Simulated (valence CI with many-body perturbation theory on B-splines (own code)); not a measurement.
**Which ion has this spectrum?**

A relativistic CI+MBPT calculation for an atom or ion with 51 electrons gives these levels (eV):

```csv
J,Parity,E,g
5/2,odd,0.000,0.59
7/2,odd,4.526,0.91
5/2,odd,6.027,0.98
3/2,odd,6.542,0.89
1/2,odd,7.280,-0.36
9/2,odd,7.486,1.05
11/2,odd,9.186,1.09
15/2,odd,9.261,1.03
7/2,odd,9.441,1.23
13/2,odd,10.075,1.09
9/2,odd,11.588,1.25
5/2,odd,12.628,1.12
11/2,odd,13.408,1.20
15/2,odd,13.802,1.09
```

The energies are calculated, and their last digits are not significant.

Question: Which is it?
A. Pb31+
B. Rn35+
C. Bi32+
D. Po33+

Answer: D. Po33+, ground level (4f5/2^5) J=5/2.

The calculation behind this took 9.6 min of wall time on one thread of Intel Xeon at 2.3 GHz. The host was shared with other jobs.
